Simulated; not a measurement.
**Nudged elastic band run: ClF₃H₄OSi₂**

input.yaml

```yaml
crystal:
  periodic: [false, false, false]
  atoms:
    - { symbol: Si, position_ang: [-0.23969, 0.321285, 0.03311] }
    - { symbol: O, position_ang: [-0.793208, 0.271101, 1.527903] }
    - { symbol: Si, position_ang: [-1.432649, -0.412935, 2.91986] }
    - { symbol: H, position_ang: [-1.967034, -1.765895, 2.611351] }
    - { symbol: H, position_ang: [-0.365518, -0.472343, 3.952151] }
    - { symbol: H, position_ang: [-2.532659, 0.484029, 3.368982] }
    - { symbol: F, position_ang: [1.311314, -0.107194, -0.018721] }
    - { symbol: F, position_ang: [-0.325823, 1.794624, -0.56367] }
    - { symbol: F, position_ang: [-1.024679, -0.660112, -0.946404] }
    - { symbol: Cl, position_ang: [1.191746, -2.65835, 1.862594] }
    - { symbol: H, position_ang: [1.718998, -1.724111, 1.143642] }
basis:
  gaussian: { orbitals: def2-SVP }
hamiltonian:
  xc: pbe0
  dispersion: d4
neb:
  order_check: false
  images: 5
  f_tol: 0.03
  max_iterations: 60
  final_atoms:
    - { symbol: Si, position_ang: [0.01460453, -0.56407308, -0.26846887] }
    - { symbol: O, position_ang: [0.18121878, -0.46662638, 2.08097867] }
    - { symbol: Si, position_ang: [-1.14724096, -0.34175522, 3.12870726] }
    - { symbol: H, position_ang: [-2.11343948, -1.36749441, 2.66751056] }
    - { symbol: H, position_ang: [-0.67314985, -0.63666844, 4.51256689] }
    - { symbol: H, position_ang: [-1.73462441, 1.02667392, 3.09179294] }
    - { symbol: F, position_ang: [1.34148668, 0.29885114, 0.01674187] }
    - { symbol: F, position_ang: [-1.37055337, 0.1259063, 0.17133154] }
    - { symbol: F, position_ang: [-0.08078067, -0.46265244, -1.87034933] }
    - { symbol: Cl, position_ang: [0.1381119, -2.55995345, 0.06012525] }
    - { symbol: H, position_ang: [0.98516484, 0.01789106, 2.2998612] }
  initial_path:
    images:
      - { positions_ang: [[-0.23969, 0.321285, 0.03311], [-0.793208, 0.271101, 1.527903], [-1.432649, -0.412935, 2.91986], [-1.967034, -1.765895, 2.611351], [-0.365518, -0.472343, 3.952151], [-2.532659, 0.484029, 3.368982], [1.311314, -0.107194, -0.018721], [-0.325823, 1.794624, -0.56367], [-1.024679, -0.660112, -0.946404], [1.191746, -2.65835, 1.862594], [1.718998, -1.724111, 1.143642]] }
      - { positions_ang: [[-0.15124125, 0.21848702, 0.02591669], [-0.53344704, 0.17998525, 1.69896457], [-1.40341301, -0.41630573, 2.93850704], [-2.06124086, -1.59586176, 2.47042721], [-0.54361195, -0.70349846, 4.01853337], [-2.36969541, 0.58478304, 3.3796499], [1.3859005, -0.06321403, -0.17533385], [-0.45714696, 1.63316145, -0.55009577], [-0.91836509, -0.86822648, -0.81161117], [1.22422759, -2.40955139, 1.50445693], [1.36883149, -1.4896599, 1.3913831]] }
      - { positions_ang: [[-0.0627925, 0.11568905, 0.01872338], [-0.27368608, 0.0888695, 1.87002613], [-1.37417702, -0.41967646, 2.95715408], [-2.15544773, -1.42582852, 2.32950342], [-0.72170591, -0.93465391, 4.08491573], [-2.20673183, 0.68553708, 3.3903178], [1.460487, -0.01923407, -0.33194671], [-0.58847092, 1.47169889, -0.53652154], [-0.81205118, -1.07634096, -0.67681833], [1.25670918, -2.16075279, 1.14631985], [1.01866498, -1.25520881, 1.63912419]] }
      - { positions_ang: [[0.02565625, 0.01289107, 0.01153007], [-0.01392513, -0.00224626, 2.0410877], [-1.34494103, -0.42304719, 2.97580112], [-2.24965459, -1.25579528, 2.18857962], [-0.89979986, -1.16580937, 4.1512981], [-2.04376824, 0.78629112, 3.4009857], [1.5350735, 0.0247459, -0.48855956], [-0.71979488, 1.31023634, -0.52294731], [-0.70573726, -1.28445544, -0.5420255], [1.28919077, -1.91195418, 0.78818278], [0.66849848, -1.02075771, 1.88686529]] }
      - { positions_ang: [[0.02197235, -0.17943031, -0.08180291], [0.05112284, -0.15703963, 2.05438469], [-1.27904101, -0.39594986, 3.02676983], [-2.20424955, -1.29302833, 2.34822327], [-0.82424986, -0.98942906, 4.27172103], [-1.9407203, 0.86641872, 3.29792144], [1.47054456, 0.11611431, -0.32012575], [-0.93671438, 0.91545966, -0.29152103], [-0.4974184, -1.01052111, -0.98480011], [0.90549781, -2.12795394, 0.54549693], [0.77405393, -0.67454146, 2.02453059]] }
      - { positions_ang: [[0.01828844, -0.37175169, -0.17513589], [0.11617081, -0.31183301, 2.06768168], [-1.21314098, -0.36885254, 3.07773855], [-2.15884451, -1.33026137, 2.50786692], [-0.74869985, -0.81304875, 4.39214396], [-1.83767236, 0.94654632, 3.19485719], [1.40601562, 0.20748272, -0.15169194], [-1.15363388, 0.52068298, -0.06009474], [-0.28909954, -0.73658677, -1.42757472], [0.52180486, -2.34395369, 0.30281109], [0.87960939, -0.3283252, 2.1621959]] }
      - { positions_ang: [[0.01460453, -0.56407308, -0.26846887], [0.18121878, -0.46662638, 2.08097867], [-1.14724096, -0.34175522, 3.12870726], [-2.11343948, -1.36749441, 2.66751056], [-0.67314985, -0.63666844, 4.51256689], [-1.73462441, 1.02667392, 3.09179294], [1.34148668, 0.29885114, 0.01674187], [-1.37055337, 0.1259063, 0.17133154], [-0.08078067, -0.46265244, -1.87034933], [0.1381119, -2.55995345, 0.06012525], [0.98516484, 0.01789106, 2.2998612]] }
```

Launched with:

```bash
$ dft run input.yaml --threads 4 --pin off --max-ram 5120MiB --backend cpu --events-out ev --progress --plain --runs-dir out
```

Output, in part (warnings, iteration lines, the closing report on the highest movable image, with atoms numbered from 0):

```
NEB end point (image 0): max|allowed force component| = 1.494e-2 eV/Å (the criterion of neb.relax_end_points is 1.000e-2)
NEB end point (image 6): max|allowed force component| = 2.603e-2 eV/Å (the criterion of neb.relax_end_points is 1.000e-2)
NEB iter   1: max|band force component| = 3.293e1 eV/Å  barrier→ = 5.8890 eV  barrier← = 5.6089 eV  Δτ_max = 0.2000 Å  (177 SCF iters)
NEB iter   2: max|band force component| = 7.879e0 eV/Å  barrier→ = 2.3926 eV  barrier← = 2.1125 eV  Δτ_max = 0.2000 Å  (148 SCF iters)
NEB iter   3: max|band force component| = 4.026e0 eV/Å  barrier→ = 1.2618 eV  barrier← = 0.9817 eV  Δτ_max = 0.1995 Å  (142 SCF iters)
NEB iter   4: max|band force component| = 1.645e0 eV/Å  barrier→ = 1.0967 eV  barrier← = 0.8166 eV  Δτ_max = 0.2000 Å  (143 SCF iters)
NEB iter   5: max|band force component| = 4.587e-1 eV/Å  barrier→ = 1.0334 eV  barrier← = 0.7533 eV  CI = image 3  Δτ_max = 0.2000 Å  (141 SCF iters)
NEB iter   6: max|band force component| = 5.454e-1 eV/Å  barrier→ = 1.0139 eV  barrier← = 0.7338 eV  CI = image 3  Δτ_max = 0.1021 Å  (142 SCF iters)
NEB iter   7: max|band force component| = 5.623e0 eV/Å  barrier→ = 0.9904 eV  barrier← = 0.7103 eV  CI = image 3  Δτ_max = 0.0503 Å  (138 SCF iters)
NEB iter   8: max|band force component| = 3.325e0 eV/Å  barrier→ = 0.9755 eV  barrier← = 0.6954 eV  CI = image 3  Δτ_max = 0.0999 Å  (132 SCF iters)
NEB iter   9: max|band force component| = 8.039e-1 eV/Å  barrier→ = 0.9465 eV  barrier← = 0.6664 eV  CI = image 3  Δτ_max = 0.2000 Å  (141 SCF iters)
NEB iter  10: max|band force component| = 3.625e-1 eV/Å  barrier→ = 0.9141 eV  barrier← = 0.6340 eV  CI = image 3  Δτ_max = 0.1987 Å  (144 SCF iters)
NEB iter  11: max|band force component| = 6.079e-1 eV/Å  barrier→ = 0.9041 eV  barrier← = 0.6240 eV  CI = image 3  Δτ_max = 0.1000 Å  (141 SCF iters)
NEB iter  12: max|band force component| = 2.960e-1 eV/Å  barrier→ = 0.9028 eV  barrier← = 0.6226 eV  CI = image 3  Δτ_max = 0.2000 Å  (137 SCF iters)
NEB iter  13: max|band force component| = 3.497e-1 eV/Å  barrier→ = 0.8987 eV  barrier← = 0.6185 eV  CI = image 3  Δτ_max = 0.1005 Å  (139 SCF iters)
NEB iter  14: max|band force component| = 1.877e-1 eV/Å  barrier→ = 0.8984 eV  barrier← = 0.6183 eV  CI = image 3  Δτ_max = 0.1017 Å  (143 SCF iters)
NEB iter  15: max|band force component| = 2.356e-1 eV/Å  barrier→ = 0.8980 eV  barrier← = 0.6179 eV  CI = image 3  Δτ_max = 0.0500 Å  (137 SCF iters)
NEB iter  16: max|band force component| = 1.006e-1 eV/Å  barrier→ = 0.8976 eV  barrier← = 0.6175 eV  CI = image 3  Δτ_max = 0.1005 Å  (134 SCF iters)
NEB iter  17: max|band force component| = 1.260e-1 eV/Å  barrier→ = 0.8976 eV  barrier← = 0.6175 eV  CI = image 3  Δτ_max = 0.0502 Å  (132 SCF iters)
NEB iter  18: max|band force component| = 7.523e-2 eV/Å  barrier→ = 0.8976 eV  barrier← = 0.6175 eV  CI = image 3  Δτ_max = 0.0503 Å  (126 SCF iters)
NEB iter  19: max|band force component| = 1.068e-1 eV/Å  barrier→ = 0.8976 eV  barrier← = 0.6175 eV  CI = image 3  Δτ_max = 0.0250 Å  (130 SCF iters)
NEB iter  20: max|band force component| = 9.845e-2 eV/Å  barrier→ = 0.8976 eV  barrier← = 0.6175 eV  CI = image 3  Δτ_max = 0.0252 Å  (121 SCF iters)
NEB iter  21: max|band force component| = 6.997e-2 eV/Å  barrier→ = 0.8976 eV  barrier← = 0.6175 eV  CI = image 3  Δτ_max = 0.0251 Å  (136 SCF iters)
NEB iter  22: max|band force component| = 7.921e-2 eV/Å  barrier→ = 0.8976 eV  barrier← = 0.6175 eV  CI = image 3  Δτ_max = 0.0125 Å  (130 SCF iters)
NEB iter  23: max|band force component| = 3.603e-2 eV/Å  barrier→ = 0.8976 eV  barrier← = 0.6175 eV  CI = image 3  Δτ_max = 0.0251 Å  (120 SCF iters)
NEB iter  24: max|band force component| = 9.562e-2 eV/Å  barrier→ = 0.8976 eV  barrier← = 0.6174 eV  CI = image 3  Δτ_max = 0.0125 Å  (125 SCF iters)
NEB iter  25: max|band force component| = 9.067e-2 eV/Å  barrier→ = 0.8976 eV  barrier← = 0.6174 eV  CI = image 3  Δτ_max = 0.0125 Å  (111 SCF iters)
NEB iter  26: max|band force component| = 3.750e-2 eV/Å  barrier→ = 0.8976 eV  barrier← = 0.6174 eV  CI = image 3  Δτ_max = 0.0251 Å  (113 SCF iters)
NEB iter  27: max|band force component| = 2.176e-2 eV/Å  barrier→ = 0.8976 eV  barrier← = 0.6174 eV  CI = image 3  Δτ_max = 0.0000 Å  (258 SCF iters)
Total energy: -38509.79626181 eV, -1415.2089097442 hartree
Atom 0 at     0.063276    -0.290061     0.139474 Å, force    -0.000217     0.000187     0.000122 eV/Å
Atom 1 at    -0.176346    -0.749359     1.795528 Å, force    -0.000169     0.000009    -0.000030 eV/Å
Atom 2 at    -1.424514    -0.260406     2.898302 Å, force     0.000116     0.000027    -0.000060 eV/Å
Atom 3 at    -2.728390    -0.696642     2.345171 Å, force    -0.000049    -0.000003     0.000028 eV/Å
Atom 4 at    -1.080466    -0.990831     4.144548 Å, force     0.000022     0.000018     0.000029 eV/Å
Atom 5 at    -1.335767     1.208101     3.077075 Å, force    -0.000012    -0.000001    -0.000016 eV/Å
Atom 6 at     1.187456     0.792125    -0.196217 Å, force     0.000003    -0.000164    -0.000066 eV/Å
Atom 7 at    -1.254391     0.669763     0.152763 Å, force     0.000016    -0.000060     0.000044 eV/Å
Atom 8 at    -0.358728    -1.319295    -1.005170 Å, force     0.000245     0.000059     0.000002 eV/Å
Atom 9 at     1.871464    -1.845570     0.743553 Å, force    -0.000098     0.000044     0.000043 eV/Å
Atom 10 at     0.777203    -1.447725     1.795771 Å, force     0.000144    -0.000116    -0.000096 eV/Å
Dipole moment:    -0.450675     0.014310     0.822269 e Å
```

It converged. A vibrational analysis at the climbing image gives one clearly imaginary mode, 661i cm⁻¹: a first-order saddle point. The orbitals stay closed-shell, which can raise the energy where a bond breaks towards radicals; this wasn't checked here.

Final band (atoms are numbered from 1 in the order of the input):

```json
{"image": "0", "path coordinate (Å)": "0.00", "energy (kJ/mol)": "0.0", "Si1–O2 (Å)": "1.59", "Cl10–H11 (Å)": "1.29", "Si1–Cl10 (Å)": "3.78"}
{"image": "1", "path coordinate (Å)": "1.74", "energy (kJ/mol)": "4.8", "Si1–O2 (Å)": "1.59", "Cl10–H11 (Å)": "1.29", "Si1–Cl10 (Å)": "3.74"}
{"image": "2", "path coordinate (Å)": "3.48", "energy (kJ/mol)": "10.0", "Si1–O2 (Å)": "1.62", "Cl10–H11 (Å)": "1.29", "Si1–Cl10 (Å)": "3.91"}
{"image": "3", "path coordinate (Å)": "5.22", "energy (kJ/mol)": "86.6", "Si1–O2 (Å)": "1.74", "Cl10–H11 (Å)": "1.57", "Si1–Cl10 (Å)": "2.46"}
{"image": "4", "path coordinate (Å)": "6.56", "energy (kJ/mol)": "48.7", "Si1–O2 (Å)": "1.94", "Cl10–H11 (Å)": "2.29", "Si1–Cl10 (Å)": "2.12"}
{"image": "5", "path coordinate (Å)": "7.91", "energy (kJ/mol)": "28.9", "Si1–O2 (Å)": "2.13", "Cl10–H11 (Å)": "2.84", "Si1–Cl10 (Å)": "2.05"}
{"image": "6", "path coordinate (Å)": "9.25", "energy (kJ/mol)": "27.0", "Si1–O2 (Å)": "2.36", "Cl10–H11 (Å)": "3.52", "Si1–Cl10 (Å)": "2.03"}
```

The run took 2.6 min on 4 threads of AMD EPYC 9R45 96-Core Processor (Zen 5), with other jobs on the host, peak memory 0.39 GiB.
